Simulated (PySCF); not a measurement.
A species of formula C7H9BO3 has this rotational fingerprint, computed with PBE0-D3(BJ)/def2-SVP geometry optimisation, gas phase in PySCF 2.14.0:

```
Rotational constants : A = 2386, B = 625.1, C = 498.5 MHz
Dipole components    : |μa| = 1.89 D, |μb| = 0.45 D, |μc| = 0.34 D
Inertial defect      : -6.50 u·Å²
κ                    : -0.87
```

Problem. Which candidate fits, each taken in the one conformer that was computed?
A. `[CH3:1][O:2][c:3]1[cH:4][cH:5][c:6]([B:7]([OH:8])[OH:9])[cH:10][cH:11]1` with C1–O2–C3–C4 -179°, C6–B7–O8–H 0°, C6–B7–O9–H 180°
B. `[OH:1][CH2:2][c:3]1[cH:4][cH:5][c:6]([B:7]([OH:8])[OH:9])[cH:10][cH:11]1` with H–O1–C2–C3 60°, O1–C2–C3–C4 -155°, C6–B7–O8–H 4°, C6–B7–O9–H -179°
C. `[CH3:1][O:2][c:3]1[cH:4][cH:5][cH:6][c:7]([B:8]([OH:9])[OH:10])[cH:11]1` with C1–O2–C3–C4 1°, C7–B8–O9–H -3°, C7–B8–O10–H 179° (3-methoxyphenylboronic acid)

Solution. C. It is COc1cccc(B(O)O)c1, an asymmetric top, point group C1. The candidates at the same level (rigid rotor, commonest isotopes):

```tsv
SMILES	A (MHz)	B (MHz)	C (MHz)	μa (D)	μb (D)	μc (D)	Δ (u·Å²)	point group	rotor
OCc1ccc(B(O)O)cc1	3197	523.3	456.7	0.53	1.93	1.22	-17.33	C1	near-prolate asymmetric top
COc1cccc(B(O)O)c1	2386	625.1	498.5	1.89	0.45	0.34	-6.50	C1	asymmetric top
COc1ccc(B(O)O)cc1	3332	538.3	464.8	1.35	2.33	0.01	-3.28	–	near-prolate asymmetric top
```

`OCc1ccc(B(O)O)cc1` has A 34 % too high; `COc1ccc(B(O)O)cc1` has A 40 % too high. No structure here is proved a minimum.

Cost: 3 timed runs behind this (PBE0-D3(BJ)/def2-SVP geometry optimisation; inputs of 20 atoms) needed 1.8 to 13 min of wall time each, on one thread of Arm Neoverse V1 (where recorded). Some hosts were shared with other jobs, which can slow a run.
